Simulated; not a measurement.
A geometry relaxed with PBE0-D3(BJ)/def2-TZVP, charge 0, multiplicity 2:

```xyz
3

Br    -1.6752    -0.2835     0.0000
B     -0.0002     0.5659     0.0000
Br     1.6754    -0.2823     0.0000
```

### Question
Write the SMILES and the bond lengths and angles.

### Answer
`Br[B]Br`
Bonds (Å): Br1–B2 1.878, B2–Br3 1.878. Angles (°): Br1–B2–Br3 126.3.
